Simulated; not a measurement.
Values are calculated unless marked as measured or tabulated.
Question: Coulomb parameter of the 5f shell of the curium ion Cm+ in the model configuration [Rn] 5f6 6d1 7s2, as a second difference U = [E(n + 0.5) + E(n - 0.5) - 2 E(n)] / (0.5)^2 with all orbitals relaxed. "Bare": the charge of the atom changes with n. "Screened": the 6d shell takes up the change at fixed total charge, which measures U(5f,5f) + U(6d,6d) - 2 U(5f,6d). Code: a radial shooting solver on a logarithmic mesh with Libxc functionals. Model: Dirac Kohn-Sham, LDA (Slater exchange, Perdew-Wang correlation), spin-unpolarised, spherical densities, finite nucleus; open shells are shared between the two j in proportion to 2j + 1; Fermi nuclear charge, rms radius 5.8153 fm. Estimate both.

Answer: U(bare) = 12.995 eV, U(screened by 6d) = 2.943 eV, against the Slater integral F0(5f,5f) = 20.831 eV with frozen orbitals.

Run times: 5 timed runs behind this needed 0.29 to 0.34 s of wall time each (median 0.32 s), on one thread (processor not recorded).
